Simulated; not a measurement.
A nudged elastic band was laid between two geometries of C₃H₁₂N₂Si (18 atoms, charge 0, multiplicity 1).

Method: RKS r2SCANh-D4/6-31G* in the program.

```json
{"movable images": "5", "climbing image": "yes", "spring": "5.0 eV/Å²", "optimiser": "quadratic models (default)", "start path": "through a guess of the saddle point", "force threshold": "0.05 eV/Å", "iteration limit": "29", "end points": "relaxed"}
```

Initial state:

```xyz
18
Properties=species:S:1:pos:R:3
C -1.912 -2.003 -0.130
C -0.789 -1.142 0.440
C -0.527 0.125 -0.381
Si 0.869 1.179 0.314
N 1.062 2.496 -0.785
N 2.419 0.437 0.463
H -2.854 -1.443 -0.164
H -1.680 -2.321 -1.152
H -2.079 -2.903 0.473
H 0.134 -1.735 0.494
H -1.031 -0.865 1.475
H -0.287 -0.148 -1.419
H -1.449 0.724 -0.434
H 0.518 1.507 1.734
H 0.253 2.897 -1.239
H 1.756 3.204 -0.589
H 2.664 -0.068 1.301
H 2.894 0.068 -0.349
```

Final state:

```xyz
18
Properties=species:S:1:pos:R:3
C -2.158 -1.747 -0.181
C -1.314 -0.571 0.304
C 0.105 -0.571 -0.280
Si 1.216 0.796 0.384
N 0.480 2.282 -0.094
N 2.842 0.865 -0.186
H -2.252 -1.735 -1.272
H -1.695 -2.699 0.101
H -3.167 -1.725 0.245
H -1.260 -0.590 1.401
H -1.825 0.365 0.042
H 0.585 -1.535 -0.059
H 0.054 -0.502 -1.377
H 1.380 0.552 1.854
H -0.527 2.363 -0.116
H 0.906 3.154 0.190
H 3.562 0.321 0.266
H 3.033 0.988 -1.171
```

Which bonds break or form, and what moves?

No bond is made or broken. The dihedral H13–C3–Si4–N6 goes from -179 to -58°.

What energy profile does the band end with?

It converged. The highest image is number 3 of 0 to 6, 1.7 kcal/mol above the first end and 1.5 kcal/mol above the last; the last end lies 0.2 kcal/mol above the first. A vibrational analysis at the climbing image gives one clearly imaginary mode, 49i cm⁻¹: a first-order saddle point.

```json
{"image": "0", "path coordinate (Å)": "0.00", "energy (kcal/mol)": "0.0", "dihedral H13–C3–Si4–N6 (°)": "-179"}
{"image": "1", "path coordinate (Å)": "1.20", "energy (kcal/mol)": "0.4", "dihedral H13–C3–Si4–N6 (°)": "-157"}
{"image": "2", "path coordinate (Å)": "2.39", "energy (kcal/mol)": "1.2", "dihedral H13–C3–Si4–N6 (°)": "-139"}
{"image": "3", "path coordinate (Å)": "3.59", "energy (kcal/mol)": "1.7", "dihedral H13–C3–Si4–N6 (°)": "-115"}
{"image": "4", "path coordinate (Å)": "4.60", "energy (kcal/mol)": "1.4", "dihedral H13–C3–Si4–N6 (°)": "-95"}
{"image": "5", "path coordinate (Å)": "5.62", "energy (kcal/mol)": "0.5", "dihedral H13–C3–Si4–N6 (°)": "-75"}
{"image": "6", "path coordinate (Å)": "6.63", "energy (kcal/mol)": "0.2", "dihedral H13–C3–Si4–N6 (°)": "-58"}
```

What is the geometry of the highest image?


```xyz
18
Properties=species:S:1:pos:R:3
C -2.110 -1.877 -0.121
C -1.115 -0.920 0.528
C -0.171 -0.261 -0.489
Si 1.083 0.910 0.292
N 0.712 2.480 -0.343
N 2.726 0.476 -0.020
H -2.743 -1.353 -0.846
H -1.586 -2.675 -0.659
H -2.764 -2.345 0.622
H -0.524 -1.459 1.280
H -1.663 -0.144 1.081
H 0.383 -1.043 -1.026
H -0.761 0.269 -1.250
H 0.997 0.780 1.781
H -0.243 2.701 -0.590
H 1.189 3.300 0.006
H 3.403 0.509 0.727
H 3.150 0.664 -0.918
```

What are the harmonic wavenumbers there?

49i, 88, 130, 154, 232, 263, 280, 299, 329, 346, 395, 428, 685, 691, 776, 790, 808, 825, 896, 903, 924, 979, 1037, 1066, 1102, 1249, 1261, 1355, 1387, 1435, 1491, 1521, 1532, 1540, 1626, 1633, 2196, 3038, 3046, 3053, 3076, 3099, 3134, 3136, 3591, 3605, 3694, 3713 cm⁻¹.

Run time: 6.3 min on 2 threads of Arm Neoverse V2, on a shared host, peak memory 0.34 GiB.
